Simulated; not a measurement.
Relaxation of InI3 (intended: SMILES [I][In]([I])[I]; positions of In1 and I3 exchanged). Method: PBE0-D3(BJ)/def2-TZVP with def2 ECPs, restricted.

Input:
```yaml
crystal:
  periodic: [false, false, false]
  atoms:
    - { symbol: In, position_ang: [-0.9741, -1.2138, 2.2093] }
    - { symbol: I, position_ang: [2.5451, -0.4588, -0.7825] }
    - { symbol: I, position_ang: [-0.0002, 0.0, 0.0004] }
    - { symbol: I, position_ang: [-1.5709, 1.6726, -1.4272] }
basis:
  gaussian: { orbitals: def2-TZVP }
hamiltonian:
  xc: pbe0
  dispersion: d3bj
magnetization:
  spin_polarized: false
relax:
  f_tol: 0.004
  max_steps: 150
  escape_saddle: false
```

Output:

```
[...]
mean field -29480.98801248 eV, -1083.4063265274 hartree, gradient 2.5e-5 eV, S^2 0.000000; 0 other end points of the search recorded, 0 dependent functions left out
the calculation of the forces begins
reference -29480.98804083 eV, -1083.4063275690 hartree; 48, 48 occupied and 152, 152 virtual orbitals, 1735 factors
relax step  10: F+E_penalty+E_count = -29481.22032515 eV  Δ(F+E_penalty+E_count) = -9.421e-4 eV  max|allowed force component| = 3.019e-2 eV/Å  Δτ_max = 0.0170 Å  (35 SCF iters, accepted)
these checks for a lower state are left out or cut short: starts, cluster_reference, orbital_swaps, neighbouring_geometries, increment
integrals: 0.17 GiB planned
1735 factors; their error is unknown
mean field: 1.56 GiB planned
mean field evaluation 96: about -29481.0014 eV, gradient 3.8e-5 eV
mean field -29481.00143820 eV, -1083.4068199132 hartree, gradient 3.8e-5 eV, S^2 0.000000; 0 other end points of the search recorded, 0 dependent functions left out
the calculation of the forces begins
reference -29481.00146645 eV, -1083.4068209515 hartree; 48, 48 occupied and 152, 152 virtual orbitals, 1735 factors
relax step  11: F+E_penalty+E_count = -29481.22952888 eV  Δ(F+E_penalty+E_count) = -9.204e-3 eV  max|allowed force component| = 2.588e-1 eV/Å  Δτ_max = 0.1063 Å  (35 SCF iters, accepted)
these checks for a lower state are left out or cut short: starts, cluster_reference, orbital_swaps, neighbouring_geometries, increment
integrals: 0.17 GiB planned
1735 factors; their error is unknown
mean field: 1.56 GiB planned
mean field -29481.07533335 eV, -1083.4095355101 hartree, gradient 1.1e-5 eV, S^2 0.000000; 0 other end points of the search recorded, 0 dependent functions left out
the calculation of the forces begins
reference -29481.07536155 eV, -1083.4095365464 hartree; 48, 48 occupied and 152, 152 virtual orbitals, 1735 factors
relax step  12: F+E_penalty+E_count = -29481.29608034 eV  Δ(F+E_penalty+E_count) = -6.655e-2 eV  max|allowed force component| = 5.854e-1 eV/Å  Δτ_max = 0.1962 Å  (41 SCF iters, accepted)
these checks for a lower state are left out or cut short: starts, cluster_reference, orbital_swaps, neighbouring_geometries, increment
integrals: 0.17 GiB planned
1735 factors; their error is unknown
mean field: 1.56 GiB planned
mean field -29481.18751994 eV, -1083.4136582910 hartree, gradient 9.3e-6 eV, S^2 0.000000; 0 other end points of the search recorded, 0 dependent functions left out
the calculation of the forces begins
reference -29481.18754812 eV, -1083.4136593268 hartree; 48, 48 occupied and 152, 152 virtual orbitals, 1735 factors
relax step  13: F+E_penalty+E_count = -29481.40363028 eV  Δ(F+E_penalty+E_count) = -1.075e-1 eV  max|allowed force component| = 6.301e-1 eV/Å  Δτ_max = 0.1936 Å  (41 SCF iters, accepted)
these checks for a lower state are left out or cut short: starts, cluster_reference, orbital_swaps, neighbouring_geometries, increment
integrals: 0.17 GiB planned
1735 factors; their error is unknown
mean field: 1.55 GiB planned
mean field -29481.29662475 eV, -1083.4176678189 hartree, gradient 7.9e-6 eV, S^2 0.000000; 0 other end points of the search recorded, 0 dependent functions left out
the calculation of the forces begins
reference -29481.29665333 eV, -1083.4176688691 hartree; 48, 48 occupied and 152, 152 virtual orbitals, 1735 factors
relax step  14: F+E_penalty+E_count = -29481.50764116 eV  Δ(F+E_penalty+E_count) = -1.040e-1 eV  max|allowed force component| = 1.086e-1 eV/Å  Δτ_max = 0.1954 Å  (40 SCF iters, accepted)
these checks for a lower state are left out or cut short: starts, cluster_reference, orbital_swaps, neighbouring_geometries, increment
integrals: 0.17 GiB planned
1735 factors; their error is unknown
mean field: 1.54 GiB planned
mean field -29481.33012817 eV, -1083.4188990468 hartree, gradient 5.5e-5 eV, S^2 0.000000; 0 other end points of the search recorded, 0 dependent functions left out
the calculation of the forces begins
reference -29481.33015720 eV, -1083.4189001139 hartree; 48, 48 occupied and 152, 152 virtual orbitals, 1735 factors
relax step  15: F+E_penalty+E_count = -29481.53459590 eV  Δ(F+E_penalty+E_count) = -2.695e-2 eV  max|allowed force component| = 2.097e-1 eV/Å  Δτ_max = 0.1943 Å  (36 SCF iters, accepted)
these checks for a lower state are left out or cut short: starts, cluster_reference, orbital_swaps, neighbouring_geometries, increment
integrals: 0.17 GiB planned
1735 factors; their error is unknown
mean field: 1.55 GiB planned
mean field evaluation 128: about -29480.4371 eV, gradient 5.3e0 eV
mean field -29481.33312702 eV, -1083.4190092527 hartree, gradient 1.8e-5 eV, S^2 0.000000; 0 other end points of the search recorded, 0 dependent functions left out
the calculation of the forces begins
reference -29481.33315620 eV, -1083.4190103249 hartree; 48, 48 occupied and 152, 152 virtual orbitals, 1735 factors
relax step  16: F+E_penalty+E_count = -29481.53814310 eV  Δ(F+E_penalty+E_count) = -3.547e-3 eV  max|allowed force component| = 1.822e-1 eV/Å  Δτ_max = 0.0660 Å  (35 SCF iters, accepted)
these checks for a lower state are left out or cut short: starts, cluster_reference, orbital_swaps, neighbouring_geometries, increment
integrals: 0.17 GiB planned
1735 factors; their error is unknown
mean field: 1.55 GiB planned
mean field -29481.33121364 eV, -1083.4189389371 hartree, gradient 1.3e-5 eV, S^2 0.000000; 0 other end points of the search recorded, 0 dependent functions left out
the calculation of the forces begins
reference -29481.33124264 eV, -1083.4189400029 hartree; 48, 48 occupied and 152, 152 virtual orbitals, 1735 factors
relax step  17: F+E_penalty+E_count = -29481.53565261 eV  Δ(F+E_penalty+E_count) = +2.490e-3 eV  max|allowed force component| = 2.695e-1 eV/Å  Δτ_max = 0.0713 Å  (35 SCF iters, rejected (line search))
these checks for a lower state are left out or cut short: starts, cluster_reference, orbital_swaps, neighbouring_geometries, increment
integrals: 0.17 GiB planned
1735 factors; their error is unknown
mean field: 1.55 GiB planned
mean field -29481.33864665 eV, -1083.4192120953 hartree, gradient 1.4e-5 eV, S^2 0.000000; 0 other end points of the search recorded, 0 dependent functions left out
the calculation of the forces begins
reference -29481.33867571 eV, -1083.4192131632 hartree; 48, 48 occupied and 152, 152 virtual orbitals, 1735 factors
relax step  18: F+E_penalty+E_count = -29481.54333545 eV  Δ(F+E_penalty+E_count) = -5.192e-3 eV  max|allowed force component| = 6.143e-2 eV/Å  Δτ_max = 0.0343 Å  (35 SCF iters, accepted)
these checks for a lower state are left out or cut short: starts, cluster_reference, orbital_swaps, neighbouring_geometries, increment
integrals: 0.17 GiB planned
1735 factors; their error is unknown
mean field: 1.55 GiB planned
mean field -29481.33932588 eV, -1083.4192370566 hartree, gradient 8.2e-6 eV, S^2 0.000000; 0 other end points of the search recorded, 0 dependent functions left out
the calculation of the forces begins
reference -29481.33935495 eV, -1083.4192381247 hartree; 48, 48 occupied and 152, 152 virtual orbitals, 1735 factors
relax step  19: F+E_penalty+E_count = -29481.54408524 eV  Δ(F+E_penalty+E_count) = -7.498e-4 eV  max|allowed force component| = 5.997e-3 eV/Å  Δτ_max = 0.0145 Å  (36 SCF iters, accepted)
these checks for a lower state are left out or cut short: starts, cluster_reference, orbital_swaps, neighbouring_geometries, increment
integrals: 0.17 GiB planned
1735 factors; their error is unknown
mean field: 1.55 GiB planned
mean field evaluation 160: about -29481.3393 eV, gradient 3.5e-3 eV
mean field -29481.33929248 eV, -1083.4192358290 hartree, gradient 8.5e-6 eV, S^2 0.000000; 0 other end points of the search recorded, 0 dependent functions left out
the calculation of the forces begins
reference -29481.33932154 eV, -1083.4192368969 hartree; 48, 48 occupied and 152, 152 virtual orbitals, 1735 factors
relax step  20: F+E_penalty+E_count = -29481.54408971 eV  Δ(F+E_penalty+E_count) = -4.470e-6 eV  max|allowed force component| = 1.836e-3 eV/Å  Δτ_max = 0.0011 Å  (37 SCF iters, accepted)
integrals: 0.17 GiB planned
1735 factors; their error is unknown
mean field: 1.55 GiB planned
mean field -29481.33929248 eV, -1083.4192358290 hartree, gradient 8.5e-6 eV, S^2 0.000000; 1 other end points of the search recorded, 0 dependent functions left out
the calculation of the forces begins
reference -29481.33932154 eV, -1083.4192368969 hartree; 48, 48 occupied and 152, 152 virtual orbitals, 1735 factors
Total energy: -29481.54411877 eV, -1083.4267630563 hartree
Atom 0 at     0.023672    -1.332636     1.818665 Å, force     0.000177     0.000215    -0.000394 eV/Å
Atom 1 at     2.450125    -1.123499     0.184091 Å, force    -0.000851     0.000390    -0.000064 eV/Å
Atom 2 at    -0.065076     0.558124    -0.731074 Å, force     0.001836    -0.001228     0.000669 eV/Å
Atom 3 at    -2.408821     1.898011    -1.271681 Å, force    -0.001162     0.000623    -0.000211 eV/Å
Dipole moment:    -0.176096    -0.377724     0.616978 e Å
```

Vibrations at the relaxed geometry, end of the output:

```
these checks for a lower state are left out or cut short: stability, starts, cluster_reference, orbital_swaps, neighbouring_geometries, increment
integrals: 0.17 GiB planned
1735 factors; their error is unknown
mean field: 1.55 GiB planned
mean field -29481.33931525 eV, -1083.4192366659 hartree, gradient 1.5e-6 eV, S^2 0.000000; 0 other end points of the search recorded, 0 dependent functions left out
the calculation of the forces begins
reference -29481.33934430 eV, -1083.4192377335 hartree; 48, 48 occupied and 152, 152 virtual orbitals, 1735 factors
Total energy: -29481.54412021 eV, -1083.4267631095 hartree
Atom 0 at     0.023672    -1.332636     1.818665 Å, force     0.000171     0.000213    -0.000387 eV/Å
Atom 1 at     2.450125    -1.123499     0.184091 Å, force    -0.000841     0.000389    -0.000068 eV/Å
Atom 2 at    -0.065076     0.558124    -0.731074 Å, force     0.001836    -0.001227     0.000668 eV/Å
Atom 3 at    -2.408821     1.898011    -1.271681 Å, force    -0.001165     0.000626    -0.000213 eV/Å
Dipole moment:    -0.176098    -0.377723     0.616977 e Å
Vibrations: 34.27 51.82 74.49 96.75 141.18 182.91 cm⁻¹, zero-point energy 0.036044 eV
```

Outcome: it rearranges (lost In1–I4; formed I2–I3, I3–I4), SMILES I[I]1[In][I]1; minimum. Another start of this set ends 150.1 kJ/mol lower at this level (the intended structure, SMILES [I][In]([I])[I]; D3h). Bonds are judged by distance (1.2 times the sum of covalent radii, 1.32 for bridging hydrogen, 1.5 where pieces are held stiffly; atoms across a flat four-ring of two O, N, S or halogen bridges, and doubly bridged s-block atoms, are not joined). Atom labels in these lines count from 1, the log counts from 0.
